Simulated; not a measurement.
Basis-set series for `C=CN([SiH3])C(C)(C)C`. The species carries charge 0 and has multiplicity 1. All single points use the PBE0-D4/def2-TZVP geometry. It is one conformer, not always the lowest.

```tsv
functional	basis	functions	energy (Eh)	HOMO (eV)	LUMO (eV)
PBE0-D4	def2-SVP	191	-581.13530	-5.84	0.89
PBE0-D4	def2-QZVPP	919	-581.58089	-5.95	0.40
ωB97M-V	def2-SVP	191	-581.40266	-8.03	2.91
ωB97M-V	def2-QZVPP	919	-581.86711	-8.14	1.51
```

Give the rows for def2-TZVPP. (Best estimate.)

Computed: 
```
functional       basis  functions  energy (Eh)  HOMO (eV)  LUMO (eV)
   PBE0-D4  def2-TZVPP        469   -581.55442      -5.93       0.60
   ωB97M-V  def2-TZVPP        469   -581.84199      -8.13       2.26
```

Positive LUMOs are unbound and depend on the basis.

Wall-clock time of a run on this molecule: PBE0-D4/def2-TZVP relaxation, 22 s. It ran on one NVIDIA H100 GPU, with 4 threads of AMD EPYC 7R13. Shared host and GPU; development build.
